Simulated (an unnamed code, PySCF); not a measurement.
Species: NH₃···H (total formula NH₄), an ammonia molecule with a separate hydrogen atom beside it, not the ammonium radical with four equal N–H bonds; net charge 0, doublet state. SMILES: N.[H]
Geometry: optimised at B3LYP-D3(BJ)/def2-TZVP (unnamed code).

M06-2X/6-31G* (5d) beside other levels, property by property. Set-up: UHF or UKS for open shells; atomisation electronic, to ground-state atoms; frozen cores in correlated levels; no spin-orbit coupling; non-relativistic; six Cartesian d functions in 6-31G* and its kin unless marked 5d; each state is the SCF solution reached for its charge and spin; no dispersion term unless named. Basis-set limits of correlation are two-point, X^-3; Hartree-Fock from the larger set. First-principles rows: single points at B3LYP-D3(BJ) geometries (unnamed code), with unscaled harmonic terms from B3LYP/6-31G* (unnamed code) at its own minima, enthalpies of formation by atomisation with measured atoms.

Coupled cluster (unnamed code) is a level with limits of its own, used here on species with T1 under 0.025 (0.045 for open shells) and stable references: CCSD(T)/CBS(def2-TZVPPD,def2-QZVPPD).

```json
[
 {"property": "enthalpy of formation at 298 K (kcal/mol)", "M06-2X/6-31G* (5d) (PySCF)": "54.9", "HF/6-31G* (unnamed code)": "151.4", "MP2/6-31G* (unnamed code)": "89.0", "B3LYP/def2-TZVPD (unnamed code)": "40.4", "to compare with": "43.1 coupled cluster"},
 {"property": "atomisation energy (kcal/mol)", "M06-2X/6-31G* (5d) (PySCF)": "285.2", "HF/6-31G* (unnamed code)": "188.7", "MP2/6-31G* (unnamed code)": "251.1", "B3LYP/def2-TZVPD (unnamed code)": "299.7", "to compare with": "296.9 coupled cluster"},
 {"property": "vertical ionisation energy to the triplet (eV)", "M06-2X/6-31G* (5d) (PySCF)": "10.67", "HF/6-31G* (unnamed code)": "9.18", "MP2/6-31G* (unnamed code)": "10.26", "B3LYP/def2-TZVPD (unnamed code)": "10.93", "to compare with": "10.85 coupled cluster"}
]
```

As the rows show:
- enthalpy of formation at 298 K: M06-2X/6-31G* (5d) lies 11.8 kcal/mol above coupled cluster.
- atomisation energy: M06-2X/6-31G* (5d) lies 11.7 kcal/mol below coupled cluster.
- vertical ionisation energy to the triplet: M06-2X/6-31G* (5d) lies 0.18 eV below coupled cluster.

The properties are those with a value to compare with, at most eight drawn at random. No case is left out for the size of its miss. Left out are saddle points of the reference geometry, anions that the best level run finds unbound, excited spin states, species near biochemistry, 298 K rows of species without real B3LYP wavenumbers, cases with under five habitual levels, runs that failed or that the program found above a lower state of the same kind, table entries that another table contradicts, and a share of species set aside by lot.
